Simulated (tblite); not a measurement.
Species: C₄H₇F₃N₂Si.
Bonds: F1–C2, C2–F3, C2–F4, C2–C5, C5–N6 (double), N6–N7, N7–Si8, N7–C9, C9–C10, C5–C10. Hydrogens: H11, H12, H13 on Si8; H14, H15 on C9; H16, H17 on C10.

Computed with GFN2-xTB (tblite), gas phase: L-BFGS steps from a force-field or distance-geometry start until the largest atomic force falls under 0.01 eV/Å.

Step 22: E = -923.0318 eV
```
atom  x, y, z in Å  |  force x, y, z in eV/Å
F1     -3.0432    1.3970   -0.5463    0.024   0.189  -0.182
C2     -2.4082    0.7979    0.4708   -0.230  -0.077   0.307
F3     -2.4412    1.6307    1.5139    0.028   0.109  -0.106
F4     -3.2214   -0.2387    0.8096    0.162  -0.012  -0.048
C5     -1.0446    0.3279    0.1349   -0.097  -0.118   0.121
N6      0.0080    0.7310    0.7375    0.162  -0.119  -0.165
N7      1.0548   -0.0281    0.3991   -0.007   0.065  -0.041
Si8     2.6499    0.6627    0.2994    0.141   0.121  -0.133
C9      0.6208   -1.2107   -0.3585   -0.221   0.111  -0.193
C10    -0.7949   -0.8329   -0.8017   -0.229  -0.199   0.002
H11     3.4473    0.1106    1.3868    0.055   0.005   0.116
H12     3.1872    0.1595   -0.9829   -0.038   0.147   0.145
H13     2.4653    2.1133    0.3244    0.075  -0.170   0.028
H14     1.2748   -1.3914   -1.2085    0.104  -0.060   0.099
H15     0.6297   -2.0800    0.3147    0.022   0.130  -0.131
H16    -1.5340   -1.6128   -0.6508   -0.012  -0.221   0.045
H17    -0.8573   -0.5241   -1.8524    0.063   0.097   0.136
```

Step 23: E = -923.0491 eV
```
atom  x, y, z in Å  |  force x, y, z in eV/Å
F1     -3.0299    1.4119   -0.5583    0.047   0.115  -0.090
C2     -2.4098    0.8065    0.4690   -0.149  -0.051   0.223
F3     -2.4326    1.6473    1.5050    0.058   0.141  -0.104
F4     -3.2413   -0.2098    0.8188    0.177  -0.037  -0.109
C5     -1.0482    0.3175    0.1324   -0.122  -0.137   0.184
N6      0.0089    0.7201    0.7305    0.054  -0.043  -0.186
N7      1.0582   -0.0320    0.3905   -0.085   0.023  -0.060
Si8     2.6546    0.6708    0.3123    0.014   0.033  -0.108
C9      0.6219   -1.2116   -0.3728   -0.211   0.056  -0.219
C10    -0.8103   -0.8559   -0.7961   -0.155  -0.114   0.116
H11     3.4554    0.1180    1.3924    0.062  -0.029   0.188
H12     3.2102    0.1796   -0.9592   -0.024   0.109   0.034
H13     2.4692    2.1164    0.3508    0.040  -0.092   0.025
H14     1.2640   -1.3657   -1.2324    0.175  -0.077  -0.041
H15     0.6665   -2.0979    0.2771   -0.034   0.188  -0.085
H16    -1.5438   -1.6385   -0.6197    0.059  -0.185   0.071
H17    -0.8998   -0.5648   -1.8504    0.093   0.101   0.162
```

Step 24: E = -923.0639 eV
```
atom  x, y, z in Å  |  force x, y, z in eV/Å
F1     -3.0185    1.4261   -0.5687    0.070   0.013   0.035
C2     -2.4129    0.8134    0.4702    0.010   0.013   0.051
F3     -2.4247    1.6645    1.4966    0.047   0.139  -0.077
F4     -3.2521   -0.1892    0.8236    0.110  -0.051  -0.116
C5     -1.0529    0.3074    0.1340   -0.100  -0.143   0.192
N6      0.0109    0.7120    0.7211   -0.077   0.055  -0.142
N7      1.0605   -0.0353    0.3827   -0.134  -0.022  -0.125
Si8     2.6589    0.6768    0.3214   -0.100  -0.078   0.002
C9      0.6197   -1.2114   -0.3879   -0.075  -0.031  -0.202
C10    -0.8254   -0.8757   -0.7892   -0.087  -0.047   0.138
H11     3.4610    0.1228    1.4007    0.038  -0.035   0.194
H12     3.2256    0.1974   -0.9401    0.018   0.057  -0.100
H13     2.4706    2.1163    0.3718    0.013   0.006   0.026
H14     1.2599   -1.3457   -1.2522    0.136  -0.066  -0.109
H15     0.6958   -2.1088    0.2447   -0.084   0.218  -0.052
H16    -1.5516   -1.6640   -0.5923    0.135  -0.114   0.064
H17    -0.9319   -0.5948   -1.8465    0.079   0.083   0.221
```

**Question.** Estimate the geometry and energy of step 25. (The exact step hangs on the optimiser's Hessian estimate; all steps are aligned on step 24, rigid shifts and turns removed.)

**Answer.** E = -923.0766 eV, largest force 0.265 eV/Å
```
atom  x, y, z in Å  |  force x, y, z in eV/Å
F1     -3.0096    1.4343   -0.5748    0.079  -0.069   0.121
C2     -2.4173    0.8154    0.4746    0.152   0.074  -0.120
F3     -2.4220    1.6767    1.4905    0.023   0.118  -0.027
F4     -3.2590   -0.1796    0.8252    0.009  -0.059  -0.081
C5     -1.0599    0.2950    0.1415   -0.049  -0.102   0.168
N6      0.0107    0.7074    0.7118   -0.169   0.119  -0.073
N7      1.0600   -0.0358    0.3723   -0.111  -0.012  -0.177
Si8     2.6619    0.6797    0.3250   -0.157  -0.180   0.115
C9      0.6143   -1.2114   -0.4003    0.026  -0.020  -0.109
C10    -0.8381   -0.8892   -0.7837    0.065   0.049   0.176
H11     3.4684    0.1273    1.4071   -0.021  -0.026   0.148
H12     3.2381    0.2110   -0.9299    0.045   0.013  -0.188
H13     2.4792    2.1155    0.3832   -0.019   0.083   0.029
H14     1.2586   -1.3413   -1.2596    0.114  -0.049  -0.227
H15     0.7065   -2.1058    0.2271   -0.101   0.104   0.042
H16    -1.5541   -1.6832   -0.5831    0.106  -0.134   0.069
H17    -0.9448   -0.6043   -1.8370    0.009   0.090   0.136
```

The energy changes by -0.0126 eV. The first-order estimate −F·Δx gives -0.0183 eV and the mean of the old and new forces, exact on a quadratic surface, -0.0127 eV. The step makes an angle of 66° with the force vector and moves no atom by more than 0.021 Å.

Hardware: one thread, Arm Neoverse V2, on a shared host.
